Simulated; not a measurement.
Input (RPA@PBE/def2-TZVPP):

Input:
```yaml
crystal:
  periodic: [false, false, false]
  atoms:
    - {symbol: Si, position_ang: [-1.52844235, -0.59639633, 0.07234357]}
    - {symbol: Ge, position_ang: [0.72022193, 0.28693164, -0.03474156]}
    - {symbol: H, position_ang: [-2.25016024, -0.03933995, -1.14584848]}
    - {symbol: H, position_ang: [-2.24052846, 0.21391062, 1.14543090]}
    - {symbol: H, position_ang: [1.41590051, -0.63460543, -1.13725411]}
    - {symbol: H, position_ang: [1.42587937, -0.37222897, 1.23659161]}
basis:
  gaussian:
    orbitals: def2-TZVPP
hamiltonian:
  xc: pbe
total_charge: -1
magnetization: {spin_polarized: true, initial_magnetization: 1}
correlation: {method: rpa, electrons: outside_noble_gas}
```

Output:

```
Functional definition: PBE
integrals: 0.17 GiB planned
865 factors; integrals over basis functions are off by at most 6.9e-4 eV
mean field: 0.49 GiB planned
mean field evaluation 1: about -64446.7708 eV, gradient 2.2e1 eV
mean field evaluation 2: about -64446.7597 eV, gradient 2.2e1 eV
mean field evaluation 4: about -64447.8316 eV, gradient 5.7e0 eV
mean field evaluation 8: about -64448.1012 eV, gradient 4.2e-1 eV
mean field evaluation 16: about -64448.1024 eV, gradient 1.1e-4 eV
mean field -64448.10242920 eV, -2368.4240797802 hartree, gradient 6.4e-6 eV, S^2 0.756321; 0 other end points of the search recorded, 0 dependent functions left out
19 core orbitals not correlated
reference -64397.23275055 eV, -2366.5546535707 hartree; 7, 6 occupied and 120, 121 virtual orbitals, 865 factors
Total energy: -64411.08486861 eV, -2367.0637095201 hartree
```
